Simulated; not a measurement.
One change: `[CH3][Mo](=[NH])(=[NH])[NH2]` becomes `[CH3][Mo]([CH3])(=[NH])=[NH]`.

PBE0-D4/def2-TZVP geometries, multiplicity 1. Each molecule was computed in one conformer, which needn't be the lowest.

Elements past krypton have def2 core potentials.

```csv
property,`[CH3][Mo](=[NH])(=[NH])[NH2]`
HOMO–LUMO gap (B3LYP/def2-TZVPP) / eV,5.78
HOMO–LUMO gap (PBE0/def2-TZVPP) / eV,6.24
HOMO energy (ωB97M-V/def2-TZVPP) / eV,-9.69
"ideal-gas entropy at 298 K and 1 bar (rigid rotor, harmonic PBE0-D4/def2-TZVP) / J/(mol·K)",361
LUMO energy (ωB97M-V/def2-TZVPP) / eV,0.91
LUMO energy (B3LYP/def2-TZVPP) / eV,-1.39
```

(1) Give the same properties after the change, and the shifts. (Best estimate.)

Answers

(1) The calculation gave: 
| property | `[CH3][Mo]([CH3])(=[NH])=[NH]` | shift |
| --- | --- | --- |
| HOMO–LUMO gap (B3LYP/def2-TZVPP) / eV | 5.03 | -0.75 |
| HOMO–LUMO gap (PBE0/def2-TZVPP) / eV | 5.49 | -0.75 |
| HOMO energy (ωB97M-V/def2-TZVPP) / eV | -9.56 | 0.13 |
| ideal-gas entropy at 298 K and 1 bar (rigid rotor, harmonic PBE0-D4/def2-TZVP) / J/(mol·K) | 369 | 8 |
| LUMO energy (ωB97M-V/def2-TZVPP) / eV | 0.21 | -0.70 |
| LUMO energy (B3LYP/def2-TZVPP) / eV | -2.03 | -0.64 |

With PBE0 the HOMO rises by 0.12 eV and the LUMO falls by 0.62 eV, so the gap narrows by about 0.74 eV. PBE moves the HOMO by 0.10 eV and ωB97M-V by 0.13 eV. The zero-point energy changes by 24.1 kJ/mol with +3 modes.

Positive LUMOs are unbound, so they and the gaps depend on the basis.

B3LYP here is the variant with VWN-RPA as its local correlation; programs differ in this.

Wall times of runs on species here (12 to 13 atoms): PBE0-D4/def2-TZVPP single point (2 runs), 2.1 to 4.2 s each; B97M-V/def2-TZVPP single point (2 runs), 6 to 14 s each; wB97M-V/def2-TZVPP single point (2 runs), 8 to 17 s each; PBE0-D4/def2-TZVP relaxation (2 runs), 13 to 33 s each; PBE0-D4/def2-TZVP vibrational analysis (2 runs), 2.1 to 3.6 min each. They ran on 4 threads of Arm Neoverse V2 or Intel Xeon 6975P-C. The hosts were shared, so the times are rough. The program was a development build.
